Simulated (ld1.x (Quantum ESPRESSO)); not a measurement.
# Building the TM potential for platinum (PBE, scalar-relativistic).

ld1.x (Quantum ESPRESSO) 7.5 input, shortened:

```
&input
   title='Pt', zed=78., rel=1, dft='PBE', iswitch=3,
   config='[Xe] 4f14 5d8.5 6s0 6p0'
 /
 &inputp
   pseudotype=2, tm=.true., lloc=-2, rcloc=2.05,
   nlcc=.false.
 /
4
6S  1  0   0.00   0.00  2.20  2.20  0.0
6P  2  1   0.00   0.00  2.30  2.30  0.0
5D  3  2   8.50   0.00  1.85  1.85  0.0
4F  4  3  14.00   0.00  0.85  0.85  0.0
 &test
   configts(1)='4f14 5d8.5 6s0 6p0'
 /
```

All-electron outer shells of the reference configuration (PBE, scalar-relativistic, ld1.x):

```csv
shell,level (eV),outermost node (bohr),outermost maximum (bohr)
5s,-116.19,0.49,0.87
4f,-84.45,–,0.38
5p,-70.37,0.53,0.98
5d,-19.91,0.57,1.26
6s,-17.37,1.14,2.24
6p,-10.35,1.34,2.91
```

Does the generator finish with these settings?

No. ld1.x (Quantum ESPRESSO) 7.5 stopped with "run_pseudo: Errors in PS-KS equation": the pseudo-atom solver did not find the valence states with the expected number of nodes, which is the usual sign of a ghost state. Before that it printed "Warning: n=4, l=3 expected 0 nodes, found 1".

The calculation behind this lasted 0.6 s of wall time on one thread (processor not recorded).
